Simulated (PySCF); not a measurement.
CH, charge +1, singlet, geometry from GFN2-xTB (a state made from the parent by changing its charge). Base run: TPSS/3-21G (PySCF).

Geometry (Å):
```xyz
2

C      0.0000     0.0000    -0.1715
H      0.0000     0.0000     1.0289
```
Charge +1, spin multiplicity 1.
All else is at PySCF's defaults.
Base energy -37.87304 Eh.

Variants of this job, named by their change:

```json
[
 {"change": "base", "ΔE vs base (µEh)": "0.0", "SCF cycles": "6"},
 {"change": "init_guess = atom", "ΔE vs base (µEh)": "0.0", "SCF cycles": "6"},
 {"change": "init_guess = 1e", "ΔE vs base (µEh)": "0.0", "SCF cycles": "7"},
 {"change": "init_guess = huckel", "ΔE vs base (µEh)": "0.0", "SCF cycles": "6"},
 {"change": "DIIS = ADIIS", "ΔE vs base (µEh)": "0.0", "SCF cycles": "12"},
 {"change": "diis_space = 20", "ΔE vs base (µEh)": "0.0", "SCF cycles": "6"},
 {"change": "DIIS = EDIIS", "ΔE vs base (µEh)": "0.0", "SCF cycles": "38"},
 {"change": "diis_space = 4", "ΔE vs base (µEh)": "0.0", "SCF cycles": "6"},
 {"change": "diis_space = 12", "ΔE vs base (µEh)": "0.0", "SCF cycles": "6"},
 {"change": "conv_tol = 1e-11", "ΔE vs base (µEh)": "0.0", "SCF cycles": "7"},
 {"change": "conv_tol = 1e-12", "ΔE vs base (µEh)": "0.0", "SCF cycles": "8"},
 {"change": "init_guess = sap", "ΔE vs base (µEh)": "0.0", "SCF cycles": "6"},
 {"change": "level_shift = 0.1 (with mf.max_cycle = 100)", "ΔE vs base (µEh)": "0.0", "SCF cycles": "7"}
]
```
